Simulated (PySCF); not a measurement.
AlAsH₆O₂, neutral, multiplicity 1. Atoms are numbered in the order given.

```xyz
10

Al    -0.7236     0.1311     1.2796
H     -1.3971    -1.2525     1.6320
O      0.5734     0.7920     2.1944
H      0.9766     0.3590     2.9517
O     -1.6330     1.2416     0.3253
H     -1.4142     2.1776     0.2863
As     0.5276    -0.5315    -1.0958
H      1.6390    -1.4897    -1.5028
H      1.1019     0.6866    -1.7945
H     -0.4330    -0.9143    -2.2049
```
Charge 0, spin multiplicity 1.

Geometry: B3LYP-D3(BJ)/def2-SVP. The structure was generated by enumeration; whether it is a known compound was not checked. Other conformers were not sampled.

These are PySCF with PBE/pcSseg-1 values and carry that method's errors.

GIAO shieldings, no solvent; atoms listed in one row are averaged. δ = σ(ref) − σ: ¹H against TMS (σ = 31.49 ppm); ¹⁷O against H2O (σ = 334.3 ppm); ⁷⁵As against AsH3 (σ = 1870.9 ppm), references at their B3LYP-D3(BJ)/def2-TZVP geometries, non-relativistic.

Problem. Estimate the chemical shifts. (An estimate is asked for; the answer gives what the named calculation found.)

Solution. 
```csv
nucleus,atoms,count,δ (ppm)
¹H,H2,1,4.77
¹H,"H8, H9, H10",3,3.49
¹H,H4,1,1.70
¹H,H6,1,1.43
¹⁷O,O5,1,50.7
¹⁷O,O3,1,46.8
⁷⁵As,As7,1,90.0
```
